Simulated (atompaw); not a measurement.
PBE PAW (atompaw) dataset for lead (Pb), non-relativistic all-electron reference.

Pb (Z = 82), PAW, made with atompaw 4.2.0.5 (PBE, non-relativistic). Core [Xe] 4f14, reference 5d10 6s1 6p3. Waves: 6s (bound): rc 2.05 bohr; 6s channel at -0.35 Ry: rc 2.20 bohr; 6p (bound): rc 2.20 bohr; 6p channel at 2.3 Ry: rc 2.20 bohr; 5d (bound): rc 1.70 bohr; 5d channel at -1.3 Ry: rc 2.20 bohr. Local part: troulliermartins scheme with l = 3 at 0 Ry, radius 1.80 bohr. Core correction: smooth core density matched at 1.50 bohr. Augmentation charge: besselshape compensation charge, radius 1.75 bohr; PAW radius 2.20 bohr; waves and projectors: custom rrkj vanderbiltortho.

All-electron outer shells of the reference configuration (PBE, non-relativistic, ld1.x):

```
shell  level (eV)  outermost node (bohr)  outermost maximum (bohr)
   5s     -115.73                   0.50                      0.88
   5p      -81.27                   0.51                      0.92
   5d      -25.68                   0.53                      1.06
   6s      -10.18                   1.13                      2.21
   6p       -4.22                   1.23                      2.70
```

**Question.** Does the generator finish with these settings?

**Answer.** No. atompaw 4.2.0.5 stopped with "atompaw: The overlap operator has at least one negative eigenvalue!": the overlap operator built from these waves and projectors is not positive definite.

The atompaw run behind this lasted 0.6 s of wall time on one thread (processor not recorded).
